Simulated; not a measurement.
The gradient vanishes at this geometry of SnF2Cl2 (point group C2v).

```xyz
5

Sn    -0.0546    -0.0546     0.0000
Cl     2.2818    -0.1390     0.0000
Cl    -0.1390     2.2818     0.0000
F     -1.9853    -0.1030     0.0000
F     -0.1030    -1.9853     0.0000
```
Charge 0, spin multiplicity 1.

Problem. A frequency calculation with PBE-D3(BJ)/def2-TZVP with def2 ECPs, restricted as run follows. What does it show?

Solution. First-order saddle, 105i cm⁻¹. Harmonic wavenumbers (cm⁻¹): 105i, 147, 148, 185, 252, 333 (the lowest ones). The lowest imaginary mode moves mainly F4, F5. Stepping along it and relaxing lowers the energy by 1.24 eV: the bonds are kept, in a shape that is tetrahedral (that point against this one: sorted bond angles differing by up to 67°), and the point group is then C2v (minimum). The finite-difference Hessian keeps the D3 coordination weights fixed.
